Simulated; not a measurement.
C3H4IIn, SMILES `C#[C][In]([CH3])[I]`, 9 atoms. The species carries charge 0 and has multiplicity 1. Correlated methods include outer-core shells of I, In, which these sets cover unevenly. In, I: def2 effective core potential. All runs use 4 threads of an Arm Neoverse V2 on a shared host. Correlated methods freeze the cores.

(1) How many basis functions does each run have, and how long does it take? RKS PBE0-D4/def2-TZVP frequencies; RKS PBE0-D4/def2-QZVPP energy; RKS SPW92 (LDA)/def2-TZVPP energy; RHF-CCSD(T)/def2-SVP energy; RKS r2SCANh-D4/def2-TZVPP energy; RKS r2SCAN0-D4/def2-TZVPP energy; RKS PBE0-D4/def2-SVP energy; RKS ωB97M-V/def2-SVP energy; RHF-MP2/def2-QZVPP energy; RKS ωB97M-V/def2-TZVPP energy and forces; RHF-CCSD(T)/def2-TZVPP energy; direct RPA on PBE orbitals/def2-TZVPP energy. (An estimate is asked.)

Results:

(1) The program gave: Other jobs shared the machine, so times are rough.

```csv
level,job,functions,wall time,peak host memory (GiB)
RKS SPW92 (LDA)/def2-TZVPP,energy,249,1.4 s,0.33
RKS PBE0-D4/def2-SVP,energy,114,1.5 s,0.27
RKS r2SCANh-D4/def2-TZVPP,energy,249,6 s,0.72
RKS r2SCAN0-D4/def2-TZVPP,energy,249,6.5 s,0.76
RKS ωB97M-V/def2-SVP,energy,114,7 s,0.41
RKS PBE0-D4/def2-QZVPP,energy,455,8.5 s,1.7
direct RPA on PBE orbitals/def2-TZVPP,energy,249,8.5 s,0.75
RHF-CCSD(T)/def2-SVP,energy,114,14 s,0.73
RKS ωB97M-V/def2-TZVPP,energy and forces,249,14 s,1
RHF-MP2/def2-QZVPP,energy,455,23 s,2.5
RKS PBE0-D4/def2-TZVP,frequencies,217,2.9 min,0.71
RHF-CCSD(T)/def2-TZVPP,energy,249,6.4 min,6.4
```
